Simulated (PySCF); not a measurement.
Correlation energy of Bh⁹⁰⁺ (bohrium, charge +90)

[Ne] 3s2 3p5, 2P determinant. Computed with PySCF 2.14 in an even-tempered Gaussian basis (16 s from 36 bohr⁻², ratio 2.5; 13 p from 47 bohr⁻², ratio 2.5; 4 d from 180 bohr⁻², ratio 2.7; 4 f from 280 bohr⁻², ratio 2.7), with scalar relativity by spin-free X2C-1e. Frozen: 1s2; 15 electrons correlated; the 18 highest virtual orbitals of each spin left out.

```tsv
level	correlation energy (mhartree)
CCSD	-763.20
(T)	-0.29
CCSD(T)	-763.49
```

Diagnostics: T1 = 9.1e-05, D1 = 0.0004, largest double amplitude 0.008.

Spin-orbit coupling, absent here, splits the open shell strongly.

Cost of the coupled-cluster step: roughly 25 core-seconds, for 15 correlated electrons.

At this charge the one-electron X2C treatment keeps the bare 1/r₁₂, with no two-electron picture change or Breit term. The effect here is smaller than on the frozen 1s shell; and a scalar Hamiltonian misses the large spin-orbit splitting of the p shells, which matters for ns² → np² pairs.
